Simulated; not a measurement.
Program: an electronic-structure code.

Input:

```yaml
accuracy: low
crystal:
  lattice:
    - [0.0, 5.66, 5.66]
    - [5.66, 0.0, 5.66]
    - [5.66, 5.66, 0.0]
  atoms:
    - { symbol: Ge, position: [-0.00317759, -0.03374387, -0.04521716] }
    - { symbol: Ge, position: [0.088526, 0.05933615, 0.15989585] }
    - { symbol: Ge, position: [0.02365201, 0.02260972, 0.48881506] }
    - { symbol: Ge, position: [0.17661084, 0.1972691, 0.63334643] }
    - { symbol: Ge, position: [0.03907028, 0.43354096, 0.02436385] }
    - { symbol: Ge, position: [0.17334289, 0.58715749, 0.10098037] }
    - { symbol: Ge, position: [0.00994462, 0.55064062, 0.48526904] }
    - { symbol: Ge, position: [0.09979269, 0.66672477, 0.69942291] }
    - { symbol: Ge, position: [0.45558589, -0.00332482, 0.06211512] }
    - { symbol: Ge, position: [0.62592188, 0.16907657, 0.08708668] }
    - { symbol: Ge, position: [0.51111457, 0.00623199, 0.46312208] }
    - { symbol: Ge, position: [0.59660939, 0.09966313, 0.66792725] }
    - { symbol: Ge, position: [0.5392074, 0.54696842, -0.06207615] }
    - { symbol: Ge, position: [0.62098218, 0.61654037, 0.14993777] }
    - { symbol: Ge, position: [0.40401033, 0.47264581, 0.5168892] }
    - { symbol: Ge, position: [0.64311097, 0.60965127, 0.56585851] }
    - { symbol: Li, position: [0.83995018, 0.37856112, 0.37999482] }
basis:
  ecutwfc: 420.0
kpoints:
  mp_grid: { grid: [2, 2, 2] }
hamiltonian:
  xc: pbe
  dispersion: d3bj
scf:
  occupations: { method: fermi_dirac, width: 0.15 }
  lower_state_search: "off"
  max_iter: 77
md:
  timestep: 1
  n_steps: 25
  ensemble: nvt_langevin
  temperature: 1680.0
  initial_velocities: maxwell_boltzmann
  seed: 868690
  pressure: 1.0
```

Launched with:

```bash
$ dft run input.yaml --threads 2 --pin off --max-ram 5120MiB --backend cpu --events-out ev --progress --plain --runs-dir out
```

Task: What happens when this is run?

Result: The input was rejected before any iteration.

```
Error: invalid value for `md.pressure`: only applies to ensemble: npt_langevin — drop it or switch ensemble
```

Timing: the PBE-D3(BJ) dynamics run behind this (17 atoms in its input) lasted 0.05 s of wall time on 2 threads of AMD EPYC 7R43 (Zen 3). The host was shared, and the program was a development build.
